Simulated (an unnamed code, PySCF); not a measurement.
Si(H)(Cl)2(OMe) (CH4Cl2OSi), SMILES Cl[SiH](OC)Cl. Atoms are numbered in the order given.

```xyz
9

Si     0.1546    -0.0732     0.4988
Cl     0.2245     1.7843    -0.3876
Cl     1.6514    -1.2498    -0.2400
O     -1.2579    -0.8041     0.1170
C     -2.5482    -0.2466     0.0987
H      0.3515     0.1038     1.9539
H     -3.2115    -0.9282    -0.4524
H     -2.9469    -0.1244     1.1204
H     -2.5577     0.7356    -0.4029
```

The structure is a stationary point at PBE0-D3(BJ)/def2-SVP. The values are those of a single conformer.

Two levels are set side by side: PBE-D3(BJ)/def2-SVP (unnamed code) and PBE0-D3(BJ)/def2-SVP (unnamed code). Each level has its own optimised geometry; the coordinates shown are those of the second. Frequencies come from the Hessian of PySCF at each geometry. Differences are taken from unrounded values.

```json
[
 {"quantity": "mean bond length (Å)", "PBE0-D3(BJ)": "1.491", "PBE-D3(BJ)": "1.504", "PBE-D3(BJ) minus PBE0-D3(BJ)": "0.013"},
 {"quantity": "bond Si1–Cl2 (Å)", "PBE0-D3(BJ)": "2.059", "PBE-D3(BJ)": "2.076", "PBE-D3(BJ) minus PBE0-D3(BJ)": "0.016"},
 {"quantity": "bond Si1–Cl3 (Å)", "PBE0-D3(BJ)": "2.042", "PBE-D3(BJ)": "2.057", "PBE-D3(BJ) minus PBE0-D3(BJ)": "0.014"},
 {"quantity": "bond Si1–O4 (Å)", "PBE0-D3(BJ)": "1.636", "PBE-D3(BJ)": "1.655", "PBE-D3(BJ) minus PBE0-D3(BJ)": "0.019"},
 {"quantity": "bond O4–C5 (Å)", "PBE0-D3(BJ)": "1.406", "PBE-D3(BJ)": "1.420", "PBE-D3(BJ) minus PBE0-D3(BJ)": "0.015"},
 {"quantity": "bond Si1–H6 (Å)", "PBE0-D3(BJ)": "1.479", "PBE-D3(BJ)": "1.492", "PBE-D3(BJ) minus PBE0-D3(BJ)": "0.013"},
 {"quantity": "bond C5–H7 (Å)", "PBE0-D3(BJ)": "1.099", "PBE-D3(BJ)": "1.108", "PBE-D3(BJ) minus PBE0-D3(BJ)": "0.009"},
 {"quantity": "bond C5–H8 (Å)", "PBE0-D3(BJ)": "1.104", "PBE-D3(BJ)": "1.113", "PBE-D3(BJ) minus PBE0-D3(BJ)": "0.009"},
 {"quantity": "bond C5–H9 (Å)", "PBE0-D3(BJ)": "1.103", "PBE-D3(BJ)": "1.112", "PBE-D3(BJ) minus PBE0-D3(BJ)": "0.009"},
 {"quantity": "highest harmonic wavenumber (cm⁻¹)", "PBE0-D3(BJ)": "3161", "PBE-D3(BJ)": "3061", "PBE-D3(BJ) minus PBE0-D3(BJ)": "-100"},
 {"quantity": "mean harmonic wavenumber (cm⁻¹)", "PBE0-D3(BJ)": "1156", "PBE-D3(BJ)": "1114", "PBE-D3(BJ) minus PBE0-D3(BJ)": "-42"},
 {"quantity": "zero-point energy (kcal/mol)", "PBE0-D3(BJ)": "34.69", "PBE-D3(BJ)": "33.44", "PBE-D3(BJ) minus PBE0-D3(BJ)": "-1.26"}
]
```

GGA bonds tend to be longer and softer than those of functionals with exact exchange. Differences between two approximate levels are no errors against the true value.
